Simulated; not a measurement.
Reactions of C2H8SSi (`CSC[SiH3]`).

Computed with an electronic-structure code on PBE0-D4/def2-TZVP structures; ΔE is electronic, products minus reactants. CBS: MP2 limit from def2 TZ/QZ plus the TZ coupled-cluster correction, frozen cores. This one scheme is used for every species. Functionals use def2-TZVPP. B3LYP here is the variant with VWN-RPA as its local correlation; programs differ in this. No spin–orbit coupling; open shells (•) take unrestricted orbitals. Elements past krypton have def2 core potentials. For In outer-core shells are correlated without core-valence functions, which leaves a few kJ/mol of doubt a bond. One conformer a species, not always the lowest.

```csv
reaction,ωB97X-V (kcal/mol),B3LYP-D4 (kcal/mol),ωB97M-V (kcal/mol)
`CSC[SiH3]` + `C[NH][InH2]` → `C[N]([SiH3])[InH2]` + `CSC`,-14.4,-14.8,-14.5
`CSC[SiH3]` + NH₃ → `CSCN` + SiH₄,13.0,12.8,14.0
`CSC[SiH3]` + H₂O → `CSCO` + SiH₄,14.6,14.7,15.7
`CSC[SiH3]` + `O[SiH2]O` → `O[SiH2]OC[SiH3]` + CH₃SH,15.9,15.2,16.6
`CSC[SiH3]` + `C=NCS` → `C=NCS[SiH3]` + `CSC`,-15.2,-15.6,-15.3
`CSC[SiH3]` → `[CH2]SC`• + `[SiH3]`•,82.3,76.7,82.8
`CSC[SiH3]` + `OC(O)O` → `OC(O)O[SiH3]` + `CSC`,-21.9,-22.3,-21.7
`CSC[SiH3]` → `CS[SiH3]` + `[CH2]` (triplet),91.5,87.1,89.7
`CSC[SiH3]` + `CCC(C)C` → `CCC(C)CC` + `[SiH3]CS`,0.6,1.0,0.4
`CSC[SiH3]` → `CSC` + `[SiH2]`,57.3,53.7,54.0
```

Give the CCSD(T)/CBS values in the same order. (An estimate is asked.)

The calculation gave: -15.4, 14.8, 17.7, 17.8, -15.2, 82.9, -21.5, 89.0, 0.4, 55.2 kcal/mol.

Largest T1 diagnostic: 0.018, for `[CH2]SC`•.

Wall times of runs on species here (3 to 20 atoms): PBE0-D4/def2-TZVPP single point (24 runs), 0.2 to 21 s each on 2 to 4 threads, plus one NVIDIA H100 GPU for 2 of the runs; PBE0-D4/def2-TZVP vibrational analysis (20 runs), 0.8 s to 4 min each on 2 to 4 threads. They ran on various AMD EPYC, Arm Neoverse and Intel Xeon processors (where recorded). Some hosts and some GPUs were shared, so the times are rough. The program was a development build.
